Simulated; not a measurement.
Os12+, 64 electrons, occupied as [Kr] 4d10 4f13 5s2 5p3 (not the ground configuration). All-electron calculation, scalar-relativistic Kohn-Sham, BLYP, spin-polarised, spherical densities, finite nucleus; open shells are filled with parallel spins first (spin-orbit coupling, left out, can overturn this in heavy ions); Fermi nuclear charge, rms radius 5.4126 fm. Program: a radial shooting solver on a logarithmic mesh with Libxc functionals.

Normalised radial functions P(r) = r R(r), r in bohr:

```
   r/bohr * 5s down, o 4f up, + 5p up (the largest magnitude, 1.4, reaches the edge; | marks zero, & curves that meet)
 0.001703                             & *
 0.002236                             &  *
 0.002911                             &  *
 0.003821                             &   *
 0.005016                             o+  *
 0.006531                             o+  *
 0.008573                             o+  *
  0.01125                             o + *
  0.01465                             o  &
  0.01923                             o*  +
  0.02525                           * o    +
  0.03287                         *   o     +
  0.04315                       *     o     +
  0.05664                       *     |o  +
  0.07375                          *  |+o
   0.0968                         +   |  *o
   0.1271                     +       |      o *
   0.1654                     +       |       *   o
   0.2172                            +*                 o
    0.285                  *          |        +              o
   0.3741                *            |            +             o
   0.4872                           * |    +                    o
   0.6395                   +         |              *     o
   0.8394        +                    |             o         *
    1.093       +                     |      o            *
    1.435                +            |  o      *
    1.883                        +    |o *
    2.452                            +&
    3.218                             &
```

5s down: eigenvalue -293.75 eV, 4 radial nodes at r = 0.0210, 0.0840, 0.218, 0.505 bohr, <r> = 0.931 bohr, 90 % of the charge inside 1.31 bohr. 4f up: eigenvalue -275.82 eV, 0 radial nodes, <r> = 0.527 bohr, 90 % of the charge inside 0.843 bohr. 5p up: eigenvalue -250.71 eV, 3 radial nodes at r = 0.0763, 0.221, 0.541 bohr, <r> = 1.02 bohr, 90 % of the charge inside 1.45 bohr.

Run time: the calculation behind this took 0.31 s on one thread (processor not recorded).
